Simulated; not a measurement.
Reaction (ligand exchange at the Si–C bond): `C[SiH2]C(=O)O` + H₂Te → `C[SiH2][TeH]` + `O=CO`

Gas-phase electronic energies from the program, PBE0-D4/def2-TZVP geometries. CCSD(T)/CBS is the MP2 limit (def2-TZVPP, def2-QZVPP) plus CCSD(T) − MP2 in def2-TZVPP, frozen cores. This one scheme is used for every species. Functionals use def2-TZVPP. B3LYP here is the variant with VWN-RPA as its local correlation; programs differ in this. HSE06 is defined as in plane-wave codes. def2 core potentials past Kr. For Te outer-core shells are correlated without core-valence functions, which leaves a few kJ/mol of doubt a bond. One conformer a species, not always the lowest.

| level | ΔE (kcal/mol) | difference from CCSD(T)/CBS |
| --- | --- | --- |
| revPBE-D4 | -16.8 | 0.9 |
| B3LYP-D4 | -16.3 | 1.4 |
| r2SCANh-D4 | -17.4 | 0.3 |
| r2SCAN0-D4 | -18.0 | -0.3 |
| HSE06-D4 | -18.3 | -0.6 |
| CAM-B3LYP-D4 | -15.2 | 2.5 |
| PBE-QIDH | -18.8 | -1.1 |
| revPBE | -17.2 | 0.5 |
| B3LYP | -15.9 | 1.8 |
| r2SCAN0 | -18.0 | -0.3 |
| HSE06 | -18.1 | -0.4 |
| CCSD/def2-SVP | -16.3 | 1.4 |
| HF/def2-QZVPP | -17.6 | 0.1 |
| SCS-MP2/def2-QZVPP | -18.3 | -0.6 |
| HF/CBS(def2) | -17.6 | 0.1 |
| MP2/CBS(def2) | -20.1 | -2.4 |
| CCSD(T)/CBS | -17.7 | 0 |

Largest T1 diagnostic among the species: 0.016.

At CCSD(T), def2-SVP lies +1.7 kcal/mol from the extrapolated value and def2-TZVPP +1.3 kcal/mol. From r2SCAN to r2SCAN0 (25 % exact exchange), in def2-TZVPP and without D4, ΔE moves by −1.1 kcal/mol. Leaving LDA and LC-ωPBE aside and taking each functional with its dispersion term where it has one, the values, not all of them listed here, spread over 3.6 kcal/mol, from PBE-QIDH to BLYP-D4. LDA lies +1.2 kcal/mol from PBE without D4.

CCSD(T)/CBS has its own doubt, a few kJ/mol and more with outer-core shells, so smaller differences from it don't rank the levels.

Wall-clock times of runs on species here (3 to 11 atoms): revPBE-D4/def2-TZVPP single point (4 runs), 0.3 to 2.7 s each on 2 to 4 threads; PBE0-D4/def2-TZVPP single point (4 runs), 0.25 to 3.3 s each on 2 to 4 threads; r2SCAN0-D4/def2-TZVPP single point (4 runs), 0.5 to 6 s each on 2 to 4 threads; CCSD(T)/def2-QZVPP single point (2 runs), 3 s to 8 min each on 2 threads. They ran on AMD EPYC or Arm Neoverse V1 (where recorded). Some hosts were shared, so the times are rough. The program was a development build.
